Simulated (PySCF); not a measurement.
Input for PySCF:
```python
from pyscf import gto, scf, dft

mol = gto.M(
    atom='''
Si    0.863965   -0.226108    0.581914
H     2.081884   -0.477659   -0.161557
Cl   -0.833964    0.214304   -0.469720
''',
    basis='6-31g*',
    charge=0,
    spin=2,
    verbose=4,
)

mf = dft.UKS(mol)
mf.xc = 'wb97x'
mf.kernel()
```

### Question
What is the computed HOMO energy (PySCF with WB97X/6-31G*)?

### Answer
-7.65 eV

### Question
Predict the dipole moment from WB97X/6-31G*.

### Answer
1.39 D

### Question
Estimate the nuclear repulsion energy that WB97X/6-31G* returns for this input.

### Answer
69.6795 Eh

### Question
What is the computed number of basis functions (WB97X/6-31G*)?

### Answer
38

### Question
What <S^2> does WB97X/6-31G* give?

### Answer
2.003

### Question
Predict the Mulliken (on the basis functions themselves) charges in atom order from WB97X/6-31G*.

### Answer
Si1 0.18, H2 0.02, Cl3 -0.19

These values belong to the state on which the SCF converged, which isn't shown to be the lowest.
